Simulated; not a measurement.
Program: an electronic-structure code.

Input:

```yaml
crystal:
  periodic: [false, false, false]
  atoms:
    - { symbol: Sn, position_ang: [0.008873, -0.01424, -0.194686] }
    - { symbol: Cl, position_ang: [-0.072493, 0.128715, 2.142763] }
    - { symbol: H, position_ang: [1.642539, 0.083844, -0.66245] }
    - { symbol: Cl, position_ang: [-1.086091, 1.881658, -1.028306] }
    - { symbol: H, position_ang: [-0.893293, -1.380158, -0.661194] }
    - { symbol: H, position_ang: [0.086664, -0.153019, 5.432572] }
magnetization:
  spin_polarized: true
  initial_magnetization: 1
basis:
  gaussian: { orbitals: def2-SVP }
hamiltonian:
  xc: pbe0
  dispersion: d4
neb:
  order_check: false
  images: 5
  f_tol: 0.5
  max_iterations: 8
  final_atoms:
    - { symbol: Sn, position_ang: [0.01970084, -0.03310957, -0.25950658] }
    - { symbol: Cl, position_ang: [0.00278424, -0.00649198, 3.4608254] }
    - { symbol: H, position_ang: [1.61692664, 0.05817688, -0.92682317] }
    - { symbol: Cl, position_ang: [-1.09517507, 1.89788529, -1.06794771] }
    - { symbol: H, position_ang: [-0.85793383, -1.37071768, -0.92684611] }
  initial_path: idpp
```

Command:

```bash
$ dft run input.yaml --threads 2 --pin off --max-ram 3072MiB --backend cpu --events-out ev --progress --plain --runs-dir out
```

What happens when this is run?

The program refused the input.

```
Error: invalid value for `neb.final_atoms`: lists 5 atoms but crystal.atoms has 6 — the final endpoint must contain the same atoms in the same order
```

Cost: the PBE0-D4/def2-SVP path search behind this (6 atoms in its input) lasted 0.02 s of wall time on 2 threads of Arm Neoverse V2. The host was shared, so the time is rough. The program was a development build.
